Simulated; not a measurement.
All-electron atom: Hf3+ in [Xe] 4f14 5d0.75 5f0.25 (fractional occupations, a model configuration). Method: Dirac Kohn-Sham, revPBE, spin-unpolarised, spherical densities, point nucleus; open shells fill j = l - 1/2 first; computed with a radial shooting solver on a logarithmic mesh with Libxc functionals.

X-ray form factor f0, the Fourier transform of the density (f0(0) = 69):

sin(theta)/lambda (1/angstrom)  f0 (electrons)
0.05                                    68.322
0.1                                     66.522
0.15                                    63.954
0.2                                     60.871
0.25                                    57.515
0.3                                     54.103
0.4                                     47.670
0.5                                     42.115
0.6                                     37.424
0.8                                     29.991
1                                       24.513
1.25                                    19.883
1.5                                     17.007
2                                       13.475

Run time: the run behind this took 0.2 s (wall time) on one thread (processor not recorded).
